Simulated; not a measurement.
Reactions of C₃H₆FNO, SMILES `NCC(O)=CF`.

Program: an electronic-structure code. Geometries: PBE0-D4/def2-TZVP. ΔE: electronic, gas phase. CCSD(T)/CBS adds triple-zeta CCSD(T) − MP2 to the extrapolated MP2 energy (def2 sets, frozen cores). This one scheme is used for every species, atoms too. Double bonds are as drawn, so ΔE can hold a change between cis and trans. Functionals use def2-TZVPP. No spin–orbit coupling; open shells (•) take unrestricted orbitals. Spin–orbit coupling would lower the free atoms: a little for C, F, O. One conformer a species, not always the lowest.

```
                                                 reaction  PBE-D4 (eV)  B2PLYP (eV)  HF/CBS(def2) (eV)  CCSD(T)/CBS(def2) (eV)
    `NC/C(O)=C\F` + `C[SiH2]N` → `NCC[SiH2]N` + `O/C=C\F`         0.33         0.31               0.22                    0.27
         `NC/C(O)=C\F` → `[CH2]` (triplet) + `N/C(O)=C\F`         4.44         4.27               2.78                    4.39
                            `NC/C(O)=C\F` → `CC(N)(F)C=O`        -0.60        -0.73              -0.89                   -0.71
                    `NC/C(O)=C\F` + H₂ → `NC/C=C\F` + H₂O        -0.65        -0.82              -1.05                   -0.88
                `NC/C(O)=C\F` + BH₃ → `B/C=C(\O)CN` + H–F        -1.30        -1.25              -1.10                   -1.33
          `NC/C(O)=C\F` + `C=N` → `C=N/C(O)=C/F` + CH₃NH₂         0.12         0.17               0.16                    0.23
               `NC/C(O)=C\F` → 3 C• + F• + 6 H• + N• + O•        51.23        48.90              33.99                   49.34
                              `NC/C(O)=C\F` → `CC(F)OC=N`        -0.56        -0.69              -0.88                   -0.63
`NC/C(O)=C\F` + `O[SiH](O)F` → `NCO[SiH](O)F` + `O/C=C\F`         0.43         0.40               0.24                    0.45
              `NC/C(O)=C\F` + NH₃ → `N/C(O)=C\F` + CH₃NH₂         0.29         0.27               0.13                    0.33
```

Largest T1 diagnostic: 0.014, for `C=N/C(O)=C/F`.

Wall times of runs on species here (2 to 15 atoms): PBE-D4/def2-TZVPP single point (20 runs), 0.1 to 3.4 s each on 2 to 4 threads; PBE0-D4/def2-TZVPP single point (20 runs), 0.05 to 4.1 s each on 2 to 4 threads; PBE0-D4/def2-TZVP vibrational analysis (13 runs), 0.15 s to 3.9 min each on 2 to 4 threads; PBE0-D4/def2-TZVP relaxation (20 runs), 0.15 to 87 s each on 2 to 4 threads; CCSD(T)/def2-TZVPP single point (20 runs), 0.1 s to 18 min each on 2 to 4 threads, plus one NVIDIA H100 GPU for one of the runs. They ran on various AMD EPYC and Arm Neoverse processors (where recorded). Some hosts and some GPUs were shared, and the program was a development build.
